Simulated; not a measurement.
trans-Cu(tfac)2 (C₁₀H₈CuF₆O₄), relaxed as a doublet with UKS PBE-D4/def2-SVP, starting from the GFN2-xTB geometry. Force threshold 0.03 eV/Å.

Another isomer (doublet) lies 0.04 eV lower at PBE-D4/def2-SVP; other spin states weren't run for this one.

Start:

```xyz
29

C     0.147   -1.174    2.644
C     0.728   -2.194    3.583
C    -0.809   -0.271    3.155
C    -1.401    0.701    2.374
C    -2.424    1.586    3.123
C    -0.155    1.167   -2.648
C    -0.734    2.189   -3.587
C     0.811    0.273   -3.155
C     1.402   -0.699   -2.373
C     2.433   -1.579   -3.117
Cu   -0.008   -0.005   -0.002
F    -1.851    2.220    4.160
F    -3.420    0.847    3.640
F    -2.978    2.512    2.351
F     3.424   -0.833   -3.636
F     1.867   -2.223   -4.151
F     2.996   -2.496   -2.340
O     0.555   -1.197    1.460
O    -1.239    0.976    1.160
O    -0.575    1.181   -1.469
O     1.232   -0.979   -1.161
H     1.807   -2.055    3.628
H     0.551   -3.188    3.176
H     0.303   -2.118    4.577
H    -1.093   -0.340    4.192
H    -0.523    3.182   -3.197
H    -1.816    2.076   -3.608
H    -0.331    2.092   -4.589
H     1.102    0.348   -4.189
```

Task: Estimate the energy that the relaxation releases and the steps that it takes.

Result: 0.20 eV, in 5 steps; 31 s on 2 threads of AMD EPYC 7R13 on a shared host and a share (18 GiB) of an NVIDIA H100 80GB HBM3. No frequencies were taken in this run, so the end may be a saddle point.

Task: Does the start keep its bonding and symmetry?

Result: By distances, no bond broke or formed. The bond that changes most is C6–O20, from 1.25 to 1.28 Å (atoms count from 1). Point group C2 at the start, C2h at the end, both within 0.05 Å; within 0.015 Å the end is C2.

Task: Predict the relaxed structure.

Result: 
```xyz
29

C     0.147   -1.176    2.648
C     0.759   -2.219    3.553
C    -0.815   -0.273    3.166
C    -1.424    0.720    2.384
C    -2.454    1.630    3.099
C    -0.153    1.171   -2.650
C    -0.767    2.212   -3.556
C     0.817    0.274   -3.166
C     1.426   -0.718   -2.383
C     2.464   -1.621   -3.096
Cu   -0.005   -0.004   -0.002
F    -1.870    2.279    4.133
F    -3.466    0.886    3.606
F    -2.974    2.540    2.268
F     3.468   -0.871   -3.609
F     1.883   -2.282   -4.125
F     2.993   -2.522   -2.261
O     0.558   -1.193    1.439
O    -1.244    0.979    1.153
O    -0.572    1.180   -1.444
O     1.241   -0.981   -1.154
H     1.859   -2.077    3.579
H     0.581   -3.226    3.123
H     0.358   -2.180    4.582
H    -1.098   -0.350    4.224
H    -0.559    3.221   -3.144
H    -1.869    2.092   -3.555
H    -0.388    2.153   -4.593
H     1.104    0.356   -4.222
```
Bond lengths: 8 × C–C 1.40 to 1.55 Å; 6 × C–F 1.34 to 1.35 Å; 4 × C–O 1.27 to 1.28 Å; 4 × Cu–O 1.95 to 1.96 Å; 8 × C–H 1.10 to 1.11 Å.
